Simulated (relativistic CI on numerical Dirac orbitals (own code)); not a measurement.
Level scheme of Cf42+

Computed by Dirac-Coulomb-Breit CI, separate exchange-only KLI orbitals for each configuration, a model potential for QED, unscaled Slater integrals (own radial code, finite nucleus).

Configurations in the expansion (outside the closed core [Ar] 3d10): 4s2 4p6 4d10 4f10, 4s2 4p6 4d9 4f11, 4s2 4p6 4d10 4f9 5s, 4s2 4p6 4d8 4f12, 4s2 4p6 4d10 4f8 5s2, 4s2 4p5 4d10 4f11, 4s 4p6 4d10 4f11, 4s2 4p4 4d10 4f12, 4s2 4p5 4d9 4f12, 4p6 4d10 4f12, 4s 4p6 4d9 4f12. Levels of other configurations are missing.

| No. | Configuration | Term | J | E (eV) | % | Landé g | Lifetime (s) | jj configuration (%) |
| --- | --- | --- | --- | --- | --- | --- | --- | --- |
| 41 | 4s2 4p6 4d10 4f10 | 3I | 7 | 41.1804 | 40 | 1.050 | 1.02e-05 | 4f5/2^4 4f7/2^6 (86) |
| 42 | 4s2 4p6 4d10 4f10 | 3G | 3 | 42.1263 | 35 | 1.015 | 8.81e-06 | 4f5/2^4 4f7/2^6 (93) |
| 43 | 4s2 4p6 4d10 4f10 | 3P | 1 | 42.7405 | 48 | 1.029 | 1.33e-05 | 4f5/2^4 4f7/2^6 (86) |
| 44 | 4s2 4p6 4d10 4f10 | 5S | 2 | 43.2304 | 31 | 1.248 | 9.13e-06 | 4f5/2^4 4f7/2^6 (93) |
| 45 | 4s2 4p6 4d10 4f10 | 5G | 4 | 43.2410 | 35 | 1.166 | 8.68e-06 | 4f5/2^4 4f7/2^6 (76) |
| 46 | 4s2 4p6 4d10 4f10 | 3P | 0 | 43.3745 | 87 |  | 2.95e-05 | 4f5/2^4 4f7/2^6 (75) |
| 47 | 4s2 4p6 4d10 4f10 | 3M | 9 | 44.1311 | 80 | 1.024 | 1.64e-05 | 4f5/2^4 4f7/2^6 (100) |
| 48 | 4s2 4p6 4d10 4f10 | 3G | 4 | 44.2157 | 31 | 1.140 | 1.50e-05 | 4f5/2^4 4f7/2^6 (90) |
| 49 | 4s2 4p6 4d10 4f10 | 3K | 6 | 44.4690 | 46 | 0.977 | 2.12e-05 | 4f5/2^4 4f7/2^6 (66) |
| 50 | 4s2 4p6 4d10 4f10 | 3G | 4 | 45.5780 | 41 | 1.104 | 2.70e-05 | 4f5/2^5 4f7/2^5 (60) |
| 51 | 4s2 4p6 4d10 4f10 | 3F | 2 | 46.0999 | 33 | 0.850 | 1.25e-05 | 4f5/2^4 4f7/2^6 (87) |
| 52 | 4s2 4p6 4d10 4f10 | 3I | 6 | 46.2264 | 38 | 1.050 | 3.89e-05 | 4f5/2^5 4f7/2^5 (58) |
| 53 | 4s2 4p6 4d10 4f10 | 1L | 8 | 46.4508 | 41 | 1.036 | 2.35e-05 | 4f5/2^4 4f7/2^6 (89) |
| 54 | 4s2 4p6 4d10 4f10 | 5D | 3 | 46.4707 | 37 | 1.208 | 1.54e-05 | 4f5/2^4 4f7/2^6 (90) |
| 55 | 4s2 4p6 4d10 4f10 | 3I | 5 | 46.7983 | 40 | 0.988 | 1.57e-05 | 4f5/2^4 4f7/2^6 (85) |
| 56 | 4s2 4p6 4d10 4f10 | 3F | 3 | 46.8083 | 39 | 1.033 | 2.44e-05 | 4f5/2^5 4f7/2^5 (86) |
| 57 | 4s2 4p6 4d10 4f10 | 3K | 7 | 47.0443 | 43 | 0.981 | 2.08e-05 | 4f5/2^4 4f7/2^6 (87) |
| 58 | 4s2 4p6 4d10 4f10 | 3D | 2 | 48.5390 | 38 | 1.097 | 3.32e-05 | 4f5/2^5 4f7/2^5 (66) |
| 59 | 4s2 4p6 4d10 4f10 | 1I | 6 | 48.9387 | 39 | 1.036 | 1.85e-05 | 4f5/2^4 4f7/2^6 (84) |
| 60 | 4s2 4p6 4d10 4f10 | 3H | 5 | 49.7641 | 33 | 1.064 | 1.59e-05 | 4f5/2^4 4f7/2^6 (67) |
| 61 | 4s2 4p6 4d10 4f10 | 3F | 4 | 50.1007 | 39 | 1.041 | 1.27e-05 | 4f5/2^4 4f7/2^6 (93) |
| 62 | 4s2 4p6 4d10 4f10 | 3D | 1 | 50.3096 | 52 | 0.973 | 2.93e-05 | 4f5/2^5 4f7/2^5 (88) |
| 63 | 4s2 4p6 4d10 4f10 | 1N | 10 | 50.9770 | 85 | 1.008 | 3.20e-05 | 4f5/2^4 4f7/2^6 (97) |
| 64 | 4s2 4p6 4d10 4f10 | 5D | 2 | 51.0657 | 37 | 1.318 | 8.28e-06 | 4f5/2^4 4f7/2^6 (90) |
| 65 | 4s2 4p6 4d10 4f10 | 3H | 5 | 51.2164 | 53 | 1.035 | 2.68e-05 | 4f5/2^5 4f7/2^5 (61) |
| 66 | 4s2 4p6 4d10 4f10 | 3F | 3 | 51.8571 | 53 | 0.987 | 1.56e-05 | 4f5/2^4 4f7/2^6 (86) |
| 67 | 4s2 4p6 4d10 4f10 | 3P | 0 | 51.9838 | 76 |  | 1.89e-05 | 4f5/2^5 4f7/2^5 (47) |
| 68 | 4s2 4p6 4d10 4f10 | 3K | 6 | 53.0083 | 51 | 1.004 | 1.05e-05 | 4f5/2^4 4f7/2^6 (96) |
| 69 | 4s2 4p6 4d10 4f10 | 1L | 8 | 53.1774 | 48 | 1.016 | 2.79e-05 | 4f5/2^4 4f7/2^6 (91) |
| 70 | 4s2 4p6 4d10 4f10 | 3H | 4 | 53.5949 | 42 | 0.928 | 1.75e-05 | 4f5/2^4 4f7/2^6 (95) |

Energies count from the lowest computed level; lifetimes are radiative, by E1, M1, E2, M2 decay to levels of this space only. Filled j subshells are mostly left out of the jj labels.

The mean weight of the leading LS term, summed over parents, in these 30 levels is 46 %, and that of the leading jj configuration (from the same eigenvectors) 82 %, so jj coupling describes them better and the LS labels are nominal.

At this charge energies of transitions that change n are usually good to better than 1 %, and those within a shell (Δn = 0) to a few per cent.

LS names give the leading component of a level, which can be under half, so a name can repeat, a term be missing and a line seem to break the LS rules.

Timing: the run behind this took 1.2 s (wall time) on one thread (processor not recorded).
